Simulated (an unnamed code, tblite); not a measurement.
Forces on W(CH)Me3 (C4H10W) at its PBE-D4/def2-SVP geometry. The state is a singlet with charge 0.

In the def2 sets W takes a core potential; there is no spin–orbit coupling. The xTB rows come from tblite. The restricted singlet is unstable towards broken spin symmetry in Hartree–Fock (as tested in another run); at PBE0-D4/def2-TZVP this wasn't settled.

GFN1-xTB (tblite), largest force 9.77 eV/Å:

```xyz
15
positions Å, forces eV/Å
W    -0.052    0.007   -0.093    4.740   -0.626    8.520
C    -0.907    0.120   -1.630   -4.631    0.613   -8.330
H    -1.440    0.191   -2.590    0.240   -0.032    0.436
C     0.565    2.003    0.233    0.051    0.819   -0.266
H     1.113    2.074    1.203   -0.285   -0.169   -0.438
H    -0.297    2.705    0.254    0.412   -0.250    0.066
H     1.238    2.344   -0.585   -0.234   -0.096    0.416
C     1.496   -1.364   -0.533    0.389   -0.537   -0.555
H     2.136   -1.511    0.370   -0.381    0.164   -0.361
H     2.134   -1.014   -1.374   -0.192   -0.184    0.409
H     1.073   -2.347   -0.837    0.256    0.375    0.179
C    -1.554   -0.706    1.212   -0.817   -0.236    0.141
H    -1.976   -1.675    0.867    0.176    0.381    0.242
H    -2.401    0.013    1.267    0.351   -0.326    0.073
H    -1.130   -0.841    2.236   -0.076    0.103   -0.534
```

GFN2-xTB (tblite), largest force 6.76 eV/Å:

```
W 2.915 -0.384 5.239
C -3.277 0.434 -5.895
H 0.275 -0.037 0.499
C 0.156 0.830 -0.070
H -0.168 -0.010 -0.289
H 0.320 -0.122 0.071
H -0.139 -0.009 0.314
C 0.517 -0.559 -0.375
H -0.182 0.042 -0.278
H -0.085 -0.173 0.294
H 0.232 0.222 0.124
C -0.727 -0.266 0.342
H 0.090 0.251 0.225
H 0.208 -0.251 0.102
H -0.135 0.031 -0.304
```

PBE0-D4/def2-TZVP (unnamed code), largest force 1.19 eV/Å:

```
W -0.578 0.077 -1.039
C 0.262 -0.034 0.466
H 0.280 -0.038 0.508
C 0.113 0.352 0.051
H -0.242 0.002 -0.444
H 0.432 -0.347 0.005
H -0.319 -0.164 0.415
C 0.268 -0.247 -0.082
H -0.270 0.043 -0.426
H -0.306 -0.173 0.431
H 0.219 0.477 0.163
C -0.268 -0.120 0.229
H 0.215 0.474 0.185
H 0.417 -0.352 -0.010
H -0.223 0.051 -0.451
```

Wall-clock times with 15 atoms in the input: PBE0-D4/def2-TZVP single point in the unnamed code, 4.8 s on 4 threads, on Arm Neoverse V2. The times give a sense of scale. The hosts were shared, so the times are rough. The unnamed code was a development build.
